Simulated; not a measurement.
Results of a calculation; reference values are marked as such.
Species: Cf41+. Configuration: [Kr] 4d10 4f11 (the NIST ground configuration). Code: a radial shooting solver on a logarithmic mesh with Libxc functionals. Model: Dirac Kohn-Sham, PBE, spin-unpolarised, spherical densities, finite nucleus; open shells fill j = l - 1/2 first; Fermi nuclear charge, rms radius 5.84 fm (estimated from 0.836 A^(1/3) + 0.57 fm).

Normalised radial functions P(r) = r R(r) (large component), r in bohr:

| r | 4p1/2 | 4p3/2 |
|---|---|---|
| 0.0008291 | 0.0664 | 0.0058 |
| 0.001054 | 0.0816 | 0.0090 |
| 0.001351 | 0.1015 | 0.0140 |
| 0.001717 | 0.1260 | 0.0216 |
| 0.002183 | 0.1571 | 0.0330 |
| 0.002775 | 0.1970 | 0.0501 |
| 0.003528 | 0.2479 | 0.0755 |
| 0.004485 | 0.3125 | 0.1125 |
| 0.005701 | 0.3935 | 0.1655 |
| 0.007247 | 0.4924 | 0.2392 |
| 0.009287 | 0.6120 | 0.3417 |
| 0.01181 | 0.7377 | 0.4678 |
| 0.01501 | 0.8564 | 0.6154 |
| 0.01908 | 0.9371 | 0.7664 |
| 0.02426 | 0.9324 | 0.8836 |
| 0.03083 | 0.7823 | 0.9065 |
| 0.0392 | 0.4352 | 0.7592 |
| 0.04983 | -0.1111 | 0.3812 |
| 0.06386 | -0.7740 | -0.2356 |
| 0.08118 | -1.2595 | -0.8867 |
| 0.1032 | -1.2629 | -1.2694 |
| 0.1312 | -0.5778 | -1.0387 |
| 0.1668 | 0.6297 | -0.1039 |
| 0.212 | 1.7739 | 1.1467 |
| 0.2695 | 2.2148 | 2.0028 |
| 0.3426 | 1.8039 | 1.9948 |
| 0.4391 | 0.9724 | 1.2899 |
| 0.5582 | 0.3478 | 0.5527 |
| 0.7096 | 0.0752 | 0.1459 |
| 0.902 | 0.0087 | 0.0212 |

4p1/2: eigenvalue -3010.2 eV, 2 radial nodes at r = 0.0477, 0.148 bohr, <r> = 0.279 bohr, 90 % of the charge inside 0.403 bohr. 4p3/2: eigenvalue -2656.1 eV, 2 radial nodes at r = 0.0585, 0.170 bohr, <r> = 0.313 bohr, 90 % of the charge inside 0.450 bohr.

The calculation behind this took 0.1 s of wall time on one thread (processor not recorded).
